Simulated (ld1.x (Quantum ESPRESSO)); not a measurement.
Pseudopotential generation for mendelevium (Md): TM, PBE, scalar-relativistic.

Input for ld1.x (Quantum ESPRESSO) 7.5:

```
&input
   title='Md', zed=101., rel=1, dft='PBE', iswitch=3,
   config='[Rn] 5f13 6d0 7s1.5 7p0',
   nld=4, rlderiv=2.65, eminld=-7.0, emaxld=5.0, deld=0.02
 /
 &inputp
   pseudotype=2, tm=.true., lloc=2,
   nlcc=.false.,
   file_pseudopw='Md.UPF', file_wfcaegen='ae.wfc', file_wfcncgen='nc.wfc', file_beta='beta', file_chi='chi'
 /
4
6S  1  0   2.00   0.00  1.75  1.75  0.0
6P  2  1   6.00   0.00  1.80  1.80  0.0
5F  4  3  13.00   0.00  1.00  1.00  0.0
6D  3  2   0.00   0.00  2.45  2.45  0.0
 &test
   configts(1)='5f13 6s2 6p6 6d0 7s1.5 7p0'
 /
```

Command:

```bash
ld1.x < Md.in > Md.out
```

Resulting log (shortened: banner, matrices, multipoles, cross overlaps and the repeated all-electron block are left out):

```
Program LD1 v.7.5
     --------------------------- All-electron run ----------------------------

     Md
     scalar relativistic calculation

     atomic number is101.00
     dft =PBE   lsd =0 sic =0 latt =0  beta=0.20 tr2=1.0E-14
     Exchange-correlation= PBE
                           (   1   4   3   4   0   0   0)
     mesh =1299 r(mesh) = 100.47204 a.u. xmin = -7.00 dx = 0.01250
     1 Ry =  13.60569312 eV, c = 137.03599908

     n l     nl                  e(Ry)          e(Ha)          e(eV)
     1 0     1S 1( 2.00)    -10781.9514     -5390.9757   -146695.9218
     2 0     2S 1( 2.00)     -2092.0334     -1046.0167    -28463.5642
     2 1     2P 1( 6.00)     -1668.2500      -834.1250    -22697.6980
     3 0     3S 1( 2.00)      -543.3943      -271.6972     -7393.2564
     3 1     3P 1( 6.00)      -428.3900      -214.1950     -5828.5429
     4 0     4S 1( 2.00)      -145.6988       -72.8494     -1982.3334
     4 1     4P 1( 6.00)      -108.3532       -54.1766     -1474.2205
     3 2     3D 1(10.00)      -343.8843      -171.9421     -4678.7838
     5 0     5S 1( 2.00)       -33.7056       -16.8528      -458.5881
     5 1     5P 1( 6.00)       -21.7162       -10.8581      -295.4641
     4 2     4D 1(10.00)       -76.1475       -38.0738     -1036.0397
     6 0     6S 1( 2.00)        -4.8023        -2.4011       -65.3385
     5 2     5D 1(10.00)       -10.6425        -5.3212      -144.7984
     4 3     4F 1(14.00)       -43.7867       -21.8933      -595.7480
     6 1     6P 1( 6.00)        -2.1004        -1.0502       -28.5772
     5 3     5F 1(13.00)        -0.6390        -0.3195        -8.6935
     6 2     6D 1( 0.00)        -0.2243        -0.1122        -3.0519
     7 0     7S 1( 1.50)        -0.4983        -0.2492        -6.7801
     7 1     7P 1( 0.00)        -0.2100        -0.1050        -2.8571

     final scf error:  8.8E-15 reached in  37 iterations

     Etot =  -71307.804587 Ry,  -35653.902293 Ha, -970192.106479 eV

     Ekin =   88187.707363 Ry,   44093.853682 Ha, 1199854.883607 eV
     Encl = -184522.835519 Ry,  -92261.417760 Ha,-2510561.074260 eV
     Eh   =   26150.211461 Ry,   13075.105731 Ha,  355791.752245 eV
     Exc  =   -1122.887892 Ry,    -561.443946 Ha,  -15277.668071 eV

     normalization and overlap integrals

     s(1S/1S) =  1.000000  <r> =   0.0118  <r2> =    0.0002  r(max) =   0.0067
     s(2S/2S) =  1.000000  <r> =   0.0494  <r2> =    0.0029  r(max) =   0.0412
     s(2P/2P) =  1.000000  <r> =   0.0475  <r2> =    0.0028  r(max) =   0.0368
     s(3S/3S) =  1.000000  <r> =   0.1278  <r2> =    0.0188  r(max) =   0.1176
     s(3P/3P) =  1.000000  <r> =   0.1346  <r2> =    0.0211  r(max) =   0.1237
     s(4S/4S) =  1.000000  <r> =   0.2743  <r2> =    0.0849  r(max) =   0.2618
     s(4P/4P) =  1.000000  <r> =   0.3003  <r2> =    0.1023  r(max) =   0.2858
     s(3D/3D) =  1.000000  <r> =   0.1231  <r2> =    0.0177  r(max) =   0.1013
     s(5S/5S) =  1.000000  <r> =   0.5552  <r2> =    0.3445  r(max) =   0.5339
     s(5P/5P) =  1.000000  <r> =   0.6321  <r2> =    0.4484  r(max) =   0.5974
     s(4D/4D) =  1.000000  <r> =   0.3102  <r2> =    0.1105  r(max) =   0.2893
     s(6S/6S) =  1.000000  <r> =   1.2267  <r2> =    1.6840  r(max) =   1.1161
     s(5D/5D) =  1.000000  <r> =   0.7294  <r2> =    0.6042  r(max) =   0.6686
     s(4F/4F) =  1.000000  <r> =   0.2995  <r2> =    0.1041  r(max) =   0.2460
     s(6P/6P) =  1.000000  <r> =   1.5854  <r2> =    2.8462  r(max) =   1.3804
     s(5F/5F) =  1.000000  <r> =   1.0875  <r2> =    1.4820  r(max) =   0.8064
     s(6D/6D) =  1.000000  <r> =   3.4473  <r2> =   14.7192  r(max) =   2.3045
     s(7S/7S) =  1.000000  <r> =   3.6095  <r2> =   14.7631  r(max) =   3.0722
     s(7P/7P) =  1.000000  <r> =   5.4463  <r2> =   33.7097  r(max) =   4.5831

     ------------------------ End of All-electron run ------------------------

     --------------------- Generating NC pseudopotential ---------------------

      Generating local pot.: lloc=2, matching radius rcloc =   2.4500

      Wfc   6S  rcut= 1.750  Using Troullier-Martins method

      Wfc   6P  rcut= 1.795  Using Troullier-Martins method

      Wfc   5F  rcut= 1.010  Using Troullier-Martins method

     ------------------- End of pseudopotential generation -------------------

     Computing logarithmic derivative in   2.66086

       Warning: n=4, l=3 expected 0 nodes, found 1
       Setting wfc to zero for this iteration
       (This warning will only be printed once per wavefunction)

       Warning: n=1, l=0 expected 0 nodes, found 1
       Setting wfc to zero for this iteration
       (This warning will only be printed once per wavefunction)

     Computing logarithmic derivative in   2.66086
     Computing the partial wave expansion
     R is outside the sphere for l=    0 j= 0.00
     R is outside the sphere for l=    1 j= 0.00
       no projector for channel:   2
     R is outside the sphere for l=    3 j= 0.00

     ---------------------- Testing the pseudopotential ----------------------

     Md
     scalar relativistic calculation

     atomic number is101.00   valence charge is 23.00
     dft =PBE   lsd =0 sic =0 latt =0  beta=0.20 tr2=1.0E-14
     mesh =1299 r(mesh) = 100.47204 xmin = -7.00 dx = 0.01250

     n l     nl             e AE (Ry)        e PS (Ry)    De AE-PS (Ry)
     4 3     5F   1(13.00)       -0.63896       -0.63879       -0.00017
     1 0     6S   1( 2.00)       -4.80229       -4.80229        0.00000
     2 1     6P   1( 6.00)       -2.10039       -2.10040        0.00001
     3 2     6D   1( 0.00)       -0.22431       -0.22431       -0.00000
     2 0     7S   1( 1.50)       -0.49833       -0.55952        0.06120  !
     3 1     7P   1( 0.00)       -0.20999       -0.21196        0.00197

     eps = 9.9E-15  iter = 15

     Etot =  -71307.804587 Ry,  -35653.902293 Ha, -970192.106479 eV
     Etotps =  -365.827164 Ry,    -182.913582 Ha,   -4977.332127 eV

     Ekin =     274.696004 Ry,     137.348002 Ha,    3737.429537 eV
     Encl =    -742.974352 Ry,    -371.487176 Ha,  -10108.681031 eV
     Ehrt =     344.590109 Ry,     172.295054 Ha,    4688.387274 eV
     Ecxc =     -33.214184 Ry,     -16.607092 Ha,    -451.901990 eV
     Epseu=    -208.924741 Ry,    -104.462371 Ha,   -2842.565917 eV

     ---------------------- End of pseudopotential test ----------------------
```

Generation and configuration tests took about 3.9 s on one core of a shared server CPU.
